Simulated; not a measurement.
Consider the redistribution: `O[Si@H](Cl)C[Si@@H](O)F` + `CBBO` → `O[SiH](O)C[SiH](O)Cl` + `CBBF`.

Program: an electronic-structure code. Geometries: PBE0-D4/def2-TZVP. ΔE: electronic, gas phase. CBS: MP2 limit from def2 TZ/QZ plus the TZ coupled-cluster correction, frozen cores. DFT in def2-TZVPP. B3LYP here is the variant with VWN-RPA as its local correlation; programs differ in this. One conformer a species, not always the lowest.

`O[Si@H](Cl)C[Si@@H](O)F`:

```xyz
13

O     2.573    0.307   -0.772
Si    1.335   -0.029    0.236
F     0.944    1.304    1.055
C    -0.126   -0.506   -0.786
Si   -1.773   -0.205    0.023
O    -1.983    1.367    0.401
Cl   -1.830   -1.389    1.713
H     3.444    0.454   -0.402
H     1.727   -1.020    1.261
H    -0.041   -1.565   -1.051
H    -0.093    0.071   -1.718
H    -2.922   -0.587   -0.820
H    -1.256    1.797    0.860
```

`CBBO`:

```xyz
10

C    -0.985   -0.503   -1.000
B    -0.347    0.552   -0.044
B     1.223    0.478    0.552
O     1.669   -0.120    1.689
H    -1.640   -0.069   -1.761
H    -0.300   -1.214   -1.464
H    -1.658   -1.087   -0.349
H    -1.040    1.491    0.260
H     2.097    1.018   -0.086
H     0.981   -0.546    2.204
```

`O[SiH](O)C[SiH](O)Cl`:

Z-matrix (Å, degrees):
```
Si
O 1 1.662
C 1 1.860 2 103.2
O 1 1.634 2 112.4 3 121.5
H 1 1.480 2 109.6 3 -122.3
H 2 0.959 1 117.4 3 179.6
Si 3 1.857 1 113.0 2 47.4
H 3 1.096 1 109.1 2 -72.1
H 3 1.094 1 109.1 2 170.4
H 4 0.963 1 116.2 2 -73.1
O 7 1.627 3 111.0 1 -58.3
Cl 7 2.085 3 106.4 1 62.2
H 7 1.475 3 115.2 1 178.8
H 11 0.968 7 113.0 3 35.8
```

`CBBF`:

Z-matrix (Å, degrees):
```
C
B 1 1.557
H 1 1.104 2 103.1
H 1 1.091 2 116.5 3 116.2
H 1 1.092 2 114.3 3 -113.6
B 2 1.683 1 124.7 3 -99.1
H 2 1.205 1 117.2 3 80.5
F 6 1.331 2 122.4 1 87.4
H 6 1.210 2 122.4 1 -93.1
```

```json
{"level": "PBE-D4", "ΔE (kJ/mol)": "23.2", "difference from CCSD(T)/CBS": "-1.1"}
{"level": "r2SCAN-D4", "ΔE (kJ/mol)": "24.3", "difference from CCSD(T)/CBS": "0.0"}
{"level": "PBE0-D4", "ΔE (kJ/mol)": "22.8", "difference from CCSD(T)/CBS": "-1.5"}
{"level": "B3LYP-D4", "ΔE (kJ/mol)": "21.9", "difference from CCSD(T)/CBS": "-2.4"}
{"level": "ωB97X-V", "ΔE (kJ/mol)": "22.7", "difference from CCSD(T)/CBS": "-1.6"}
{"level": "ωB97M-V", "ΔE (kJ/mol)": "22.8", "difference from CCSD(T)/CBS": "-1.5"}
{"level": "B2PLYP", "ΔE (kJ/mol)": "25.2", "difference from CCSD(T)/CBS": "0.9"}
{"level": "PBE", "ΔE (kJ/mol)": "26.5", "difference from CCSD(T)/CBS": "2.2"}
{"level": "r2SCAN", "ΔE (kJ/mol)": "25.2", "difference from CCSD(T)/CBS": "0.9"}
{"level": "PBE0", "ΔE (kJ/mol)": "25.7", "difference from CCSD(T)/CBS": "1.4"}
{"level": "B3LYP", "ΔE (kJ/mol)": "27.3", "difference from CCSD(T)/CBS": "3.0"}
{"level": "HF/def2-TZVPP", "ΔE (kJ/mol)": "26.7", "difference from CCSD(T)/CBS": "2.4"}
{"level": "MP2/def2-TZVPP", "ΔE (kJ/mol)": "22.5", "difference from CCSD(T)/CBS": "-1.8"}
{"level": "SCS-MP2/def2-TZVPP", "ΔE (kJ/mol)": "24.2", "difference from CCSD(T)/CBS": "-0.1"}
{"level": "CCSD/def2-TZVPP", "ΔE (kJ/mol)": "24.3", "difference from CCSD(T)/CBS": "0.0"}
{"level": "CCSD(T)/def2-TZVPP", "ΔE (kJ/mol)": "23.1", "difference from CCSD(T)/CBS": "-1.2"}
{"level": "HF/def2-QZVPP", "ΔE (kJ/mol)": "28.0", "difference from CCSD(T)/CBS": "3.7"}
{"level": "MP2/def2-QZVPP", "ΔE (kJ/mol)": "23.6", "difference from CCSD(T)/CBS": "-0.7"}
{"level": "SCS-MP2/def2-QZVPP", "ΔE (kJ/mol)": "25.3", "difference from CCSD(T)/CBS": "1.0"}
{"level": "HF/CBS(def2)", "ΔE (kJ/mol)": "28.2", "difference from CCSD(T)/CBS": "3.9"}
{"level": "MP2/CBS(def2)", "ΔE (kJ/mol)": "23.7", "difference from CCSD(T)/CBS": "-0.6"}
{"level": "CCSD/CBS(def2)", "ΔE (kJ/mol)": "25.5", "difference from CCSD(T)/CBS": "1.2"}
{"level": "CCSD(T)/CBS", "ΔE (kJ/mol)": "24.3", "difference from CCSD(T)/CBS": "0"}
```

Largest T1 diagnostic among the species: 0.013.

The D4 term adds −5.4 kJ/mol with B3LYP and −2.9 kJ/mol with PBE0; it sums over pairs of atoms, weighted by their polarisabilities, and B3LYP, whose exchange is more repulsive, gets the larger term. In def2-TZVPP, CCSD(T) changes the Hartree–Fock value by −3.7 kJ/mol (the triples alone add −1.2 kJ/mol) and MP2 changes it by −4.3 kJ/mol.

CCSD(T)/CBS has its own doubt, a few kJ/mol and more with outer-core shells, so smaller differences from it don't rank the levels.

Wall-clock times of runs on species here (9 to 14 atoms): PBE-D4/def2-TZVPP single point (4 runs), 1.8 to 11 s each on 2 threads, plus one NVIDIA H100 GPU for 2 of the runs; B3LYP-D4/def2-TZVPP single point (4 runs), 2.5 to 14 s each on 2 threads, plus one NVIDIA H100 GPU for 2 of the runs; B97M-V/def2-TZVPP single point (2 runs), 7 to 8 s each on 2 threads; wB97M-V/def2-TZVPP single point (4 runs), 6.5 to 18 s each on 2 threads, plus one NVIDIA H100 GPU for 2 of the runs; PBE0-D4/def2-TZVP relaxation (4 runs), 19 to 84 s each on 2 threads, plus one NVIDIA H100 GPU for 2 of the runs; PBE0-D4/def2-TZVP vibrational analysis (2 runs), 72 to 98 s each on 2 threads. They ran on AMD EPYC 7R13 or Arm Neoverse V2. The hosts and some GPUs were shared, so the times are rough. The program was a development build.
